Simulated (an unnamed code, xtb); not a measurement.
System: KS (charge 0, doublet). SMILES: [S][K]

Atoms: K1, S2. Bonds: K1-S2.

Optimised bond lengths (Å) and angles (degrees) at several levels: GFN2-xTB with xtb; SVWN5/def2-TZVP with the unnamed code; B3LYP-D3(BJ)/def2-TZVP with the unnamed code.

```tsv
coordinate	GFN2-xTB	SVWN5/def2-TZVP	B3LYP-D3(BJ)/def2-TZVP
K1-S2	2.848	2.784	2.852
```
